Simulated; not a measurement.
The numbers below are computed, except where a source is named.
Species: Mg V. Configuration: [He] 2s1 2p5 (not the ground configuration). Code: a radial shooting solver on a logarithmic mesh with Libxc functionals. Model: non-relativistic Kohn-Sham, exchange-only r2SCAN, spin-polarised, spherical densities, point nucleus; open shells are filled with parallel spins first; meta-GGA in the generalised Kohn-Sham scheme.

Local quantities along the radius. ELF = 1/(1 + alpha^2) is the electron localisation function; alpha = (tau - tau_W)/tau_unif compares the Pauli kinetic energy density with that of the uniform gas (summed over spins).

```
   r/bohr * ELF (the largest magnitude, 1, reaches the edge; | marks zero)
 0.006225 |                                                      *
 0.007604 |                                                      *
 0.009287 |                                                      *
  0.01134 |                                                      *
  0.01385 |                                                      *
  0.01692 |                                                      *
  0.02067 |                                                      *
  0.02525 |                                                      *
  0.03083 |                                                      *
  0.03766 |                                                      *
    0.046 |                                                      *
  0.05618 |                                                      *
  0.06862 |                                                      *
  0.08382 |                                                     *
   0.1024 |                                                    *
    0.125 |                                                *
   0.1527 |                                    *
   0.1865 |                   *
   0.2278 |           *
   0.2783 |             *
   0.3399 |                        *
   0.4151 |                                    *
   0.5071 |                                          *
   0.6193 |                                           *
   0.7564 |                                          *
   0.9239 |                                     *
    1.128 |                          *
    1.378 |           *
    1.684 |  *
    2.056 *
```

On this mesh the ELF has minima near r = 0.25 bohr, which separate the shells, and maxima near 0.62 (0.81).

Cost: the calculation behind this needed 0.09 s of wall time on one thread (processor not recorded).
